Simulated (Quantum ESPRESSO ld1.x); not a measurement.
Results of a calculation; reference values are marked as such.
Species: Ra2+. Configuration: [Hg] 6p5 6d1 (not the ground configuration). Level of theory: scalar-relativistic Kohn-Sham, LDA (Slater exchange, Perdew-Wang correlation), spin-polarised, spherical densities, point nucleus; open shells are filled with parallel spins first (ld1.x of Quantum ESPRESSO 7.5).

Normalised radial functions P(r) = r R(r), r in bohr:

r         6s down    7s up
0.001259   0.0636   0.0272
0.00172    0.0768   0.0328
0.002369   0.0911   0.0389
0.003236   0.1044   0.0446
0.004457   0.1146   0.0489
0.006089   0.1168   0.0498
0.008385   0.1047   0.0447
0.01145    0.0721   0.0308
0.01577    0.0123   0.0052
0.02172   -0.0695  -0.0297
0.02968   -0.1472  -0.0629
0.04087   -0.1762  -0.0752
0.05584   -0.1021  -0.0435
0.07689    0.0795   0.0341
0.105      0.2380   0.1016
0.1447     0.1725   0.0732
0.1976    -0.1418  -0.0614
0.2722    -0.3507  -0.1490
0.3718    -0.0644  -0.0234
0.512      0.4394   0.1893
0.6995     0.4011   0.1544
0.9634    -0.2954  -0.1576
1.316     -0.8796  -0.3406
1.812     -0.8396  -0.0998
2.476     -0.4353   0.3658
3.41      -0.1204   0.6213
4.658     -0.0169   0.4747
6.415     -0.0009   0.1844
8.764     0.0000   0.0347
12.07     0.0000   0.0024

6s down: eigenvalue -49.497 eV, 5 radial nodes at r = 0.0166, 0.0678, 0.174, 0.387, 0.856 bohr, <r> = 1.65 bohr, 90 % of the charge inside 2.35 bohr. 7s up (empty): eigenvalue -14.023 eV, 6 radial nodes at r = 0.0166, 0.0678, 0.174, 0.384, 0.832, 1.94 bohr, <r> = 3.78 bohr, 90 % of the charge inside 5.34 bohr.

The calculation behind this took 0.91 s on one thread (processor not recorded).
